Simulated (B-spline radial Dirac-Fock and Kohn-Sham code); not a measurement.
X-ray scattering factor of Po⁶⁶⁺

System: polonium as Po⁶⁶⁺, configuration [Ne] 3s2 3p6.

Calculated with a radial atomic solver, using Dirac-Fock densities. f₀ is the Fourier transform of the spherical electron density, S the Waller-Hartree incoherent function, and s = sin θ/λ.

| s (Å⁻¹) | f₀ | S |
| --- | --- | --- |
| 0 | 18.000 | 0.000 |
| 0.05 | 17.995 | 0.005 |
| 0.1 | 17.980 | 0.022 |
| 0.15 | 17.956 | 0.049 |
| 0.2 | 17.922 | 0.087 |
| 0.25 | 17.879 | 0.135 |
| 0.3 | 17.825 | 0.194 |
| 0.35 | 17.763 | 0.263 |
| 0.4 | 17.692 | 0.342 |
| 0.45 | 17.611 | 0.430 |
| 0.5 | 17.522 | 0.528 |
| 0.6 | 17.318 | 0.748 |
| 0.7 | 17.082 | 1.000 |
| 0.8 | 16.816 | 1.280 |
| 0.9 | 16.522 | 1.584 |
| 1 | 16.204 | 1.908 |
| 1.1 | 15.864 | 2.248 |
| 1.2 | 15.506 | 2.599 |
| 1.4 | 14.745 | 3.324 |
| 1.6 | 13.945 | 4.057 |
| 1.8 | 13.130 | 4.779 |
| 2 | 12.321 | 5.474 |
| 2.5 | 10.434 | 7.054 |
| 3 | 8.871 | 8.385 |
| 3.5 | 7.679 | 9.488 |
| 4 | 6.813 | 10.398 |
| 5 | 5.700 | 11.796 |
| 6 | 4.914 | 12.861 |

f₀ starts at the number of electrons, 18, and has fallen to half at s ≈ 2.96 Å⁻¹. The sum of ⟨r²⟩ over the electrons is 0.2651 bohr².
